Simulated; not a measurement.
Total energies of Al(NMe2)3 (C6H18AlN3) from the program at HSE06-D4/def2-TZVP, gas phase (1 Eh = 27.2114 eV = 2625.5 kJ/mol). The reference geometry is relaxed at r2SCAN-D4/def2-SVP.

Cartesian coordinates in Å:
```
Al 0.0022 0.0002 -0.0005
N 1.4509 -0.7726 0.7145
C 1.3984 -1.9470 1.5567
C 2.8006 -0.2947 0.5133
H 1.9822 -2.7900 1.1292
H 0.3599 -2.2955 1.6806
H 1.8108 -1.7567 2.5709
H 2.8078 0.6082 -0.1191
H 3.2941 -0.0311 1.4732
H 3.4471 -1.0531 0.0214
N 0.1331 0.8986 -1.5442
C -0.7315 2.0001 -1.9050
C 1.1117 0.6042 -2.5672
H -0.1582 2.9341 -2.0876
H -1.4559 2.2107 -1.1011
H -1.3099 1.7958 -2.8316
H 1.7467 -0.2467 -2.2708
H 0.6333 0.3397 -3.5344
H 1.7818 1.4673 -2.7696
N -1.5800 -0.1253 0.8294
C -1.7277 -0.2620 2.2613
C -2.8513 -0.1007 0.1409
H -2.3188 0.5711 2.6982
H -0.7443 -0.2642 2.7595
H -2.2477 -1.2028 2.5433
H -2.7069 -0.0103 -0.9482
H -3.4383 -1.0265 0.3217
H -3.4899 0.7490 0.4653
```

```csv
state,geometry,energy (Eh)
charge 0 singlet,reference,-645.76486
charge 1 doublet,reference,-645.49140
free Al atom (doublet),–,-242.24298
free N atom (quartet),–,-54.54099
free C atom (triplet),–,-37.80300
free H atom (doublet),–,-0.50075
```

HSE06 is defined as in plane-wave codes, on full-range PBE exchange. Single mean-field runs in def2-TZVP are fitted with def2-universal-jkfit.

(1) Work out the vertical ionisation energy to the doublet.

(2) What is the binding energy per atom against free atoms?

(1) E(charge 1 doublet) − E(charge 0 singlet) = -645.49140 − (-645.76486) = 0.27346 Eh = 7.44 eV. For comparison, −ε of the highest occupied level is 5.52 eV at this level, 1.92 eV less.

(2) Atoms: 1 × (-242.24298) + 3 × (-54.54099) + 6 × (-37.80300) + 18 × (-0.50075) = -641.69745 Eh. Binding: -641.69745 − (-645.76486) = 4.06741 Eh = 110.68 eV, or 3.95 eV for each of 28 atoms (no zero-point energy, no counterpoise term).

Of two timed runs behind this (inputs of 28 atoms), the shorter took 2.9 s of wall time and the longer 4.2 s, on one NVIDIA H100 GPU, with 2 threads of AMD EPYC 7R13. Launch command: `dft run in.yaml --threads 2 --pin off --events-out ev --progress --plain --max-ram 31744MiB --backend cuda --devices 0, --max-vram 18GiB`. The hosts and some GPUs were shared with other jobs. The program was a development build.
